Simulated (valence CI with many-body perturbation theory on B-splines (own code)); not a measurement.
# Questions on Rg104+

Method: valence CI with perturbative core correlation (CI+MBPT): five valence electrons over a frozen Dirac-Fock core [He], a basis of 9 s, 9 p, 8 d, 6 f, 3 g, 1 h functions for each j, with the one-electron correlation potential Σ1, the two-electron term Σ2, the three-electron term Σ3, Breit, model QED; selected CI, second order for the rest (own B-spline code, finite nucleus).

The last digits are not significant, and no measured levels were compared; by estimate large intervals hold to a few tenths of a per cent, small ones and those within an open d or f shell to about a per cent. Among the levels kept, up to 1800 cm⁻¹ of a level comes from second order outside the variational space, and about a tenth of that is noise between levels of different J, which matters for small intervals. The start configuration was taken from a lighter ion of the sequence.

Levels are named by their leading jj configuration (3d3/2^4 stands for four electrons in 3d with j = 3/2), which in mixed levels can hold well under half, so a name can repeat and another be missing.

Rates and lifetimes use the calculated energies. Strong lines usually hold to 10 to 20 %, long lifetimes can be off by a factor of two.

Problem. What is the ground level?

Solution. (2s^2 2p1/2^2 2p3/2) J=3/2, composition 50 % 2s2 2p3 2P° + 28 % 2s2 2p3 2D° + 23 % 2s2 2p3 4S°, g = 1.252.

Problem. What is the ionisation energy?

Solution. 39830 eV.

Problem. How well does LS coupling describe the low levels?

Solution. Among the lowest 20 levels the leading LS term, summed over configurations, holds 61 % on average. For single configurations the figures are 61 % in LS and 100 % in jj coupling. Terms mix most in the J = 3/2 level at 22058 eV, where the leading one holds 37 %.

Problem. Where does the other parity begin?

Solution. At (2s 2p1/2^2 2p3/2^2) J=5/2, 11201 eV.

Problem. Among levels below 33508 eV, which E1 lines absorb most strongly from the ground level?

Solution. to (2s^2 2p1/2^2 3d5/2) J=5/2 at 0.05430 nm, f = 0.526; to (2s^2 2p1/2 2p3/2 3d3/2) J=5/2 at 0.03771 nm, f = 0.372; to (2s 2p1/2^2 2p3/2^2) J=3/2 at 0.1087 nm, f = 0.299.

Cost: the run behind this took 2.4 min of wall time on one thread of Arm Neoverse V2. The host was shared with other jobs, which can slow a run.
